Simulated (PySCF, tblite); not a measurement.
Isomers of C7H5ClN (doublet state). Level: GFN2-xTB in tblite, geometry and Hessian alike; calculated harmonic values, unscaled, isolated species. This tight-binding method is rough: wavenumbers can miss measured ones by several per cent, in bad cases by 10 to 20. One conformer each. Open shells enter through the occupations alone, without spin polarisation, and single modes of such species can be off by tens of per cent.

Electronic energies: B3LYP/pcH-1 single points on the GFN2-xTB geometries (PySCF, gas phase).

```
                SMILES  electronic energy, lowest = 0 (kJ/mol)
 N#CCC1=C[C]=C[C@H]1Cl                                    64.4
N#CCC1=CC=[C][C@@H]1Cl                                    73.0
N#CCC1=[C]C=C[C@@H]1Cl                                    63.6
 C=[C]/C=C/C(C#N)=C/Cl                                     0.0
```

Task: How do GFN2-xTB zero-point energies change the relative energies?

Result: 
```tsv
SMILES	ZPE (kJ/mol)	of it from modes above 1550 cm⁻¹	electronic (kJ/mol)	with ZPE, lowest = 0 (kJ/mol)	lowest mode (cm⁻¹)	rings
C=[C]/C=C/C(C#N)=C/Cl	239.3	117.7	0.0	0.0	67	0
N#CCC1=[C]C=C[C@@H]1Cl	249.5	124.3	63.6	73.7	30	1
N#CCC1=C[C]=C[C@H]1Cl	249.4	124.4	64.4	74.5	30	1
N#CCC1=CC=[C][C@@H]1Cl	249.5	124.4	73.0	83.2	29	1
```

The zero-point energies span 10.2 kJ/mol, from `C=[C]/C=C/C(C#N)=C/Cl` to `N#CCC1=CC=[C][C@@H]1Cl`. The order is unchanged.

Task: And how do the electronic energies of GFN2-xTB itself compare?

Result: `C=[C]/C=C/C(C#N)=C/Cl` 0.0; `N#CCC1=[C]C=C[C@@H]1Cl` 31.4; `N#CCC1=C[C]=C[C@H]1Cl` 30.6; `N#CCC1=CC=[C][C@@H]1Cl` 35.1 kJ/mol, lowest = 0. Against the energies above, taken from the same isomer `C=[C]/C=C/C(C#N)=C/Cl`, the largest difference is 37.9 kJ/mol.

Task: What do entropy and thermal enthalpy add at 298.15 K and 1 bar (rigid rotor, harmonic oscillator, one conformer each)?

Result: 
```csv
SMILES,point group,symmetry number,S (J/(mol K)),H − H(0) (kJ/mol),ZPE + H − H(0) − TS (kJ/mol)
C=[C]/C=C/C(C#N)=C/Cl,Cs,1,418.4,28.50,143.1
N#CCC1=[C]C=C[C@@H]1Cl,C1,1,397.6,24.95,155.9
N#CCC1=C[C]=C[C@H]1Cl,C1,1,397.2,24.94,155.9
N#CCC1=CC=[C][C@@H]1Cl,C1,1,398.6,24.97,155.7
```

S holds R ln(2S + 1) for the spin.

Wall time of the runs with 14 atoms in the input: PySCF (4 runs), 1.7 to 2 min each. They ran on one thread of Arm Neoverse V1 or Arm Neoverse V2. The hosts were shared with other jobs.
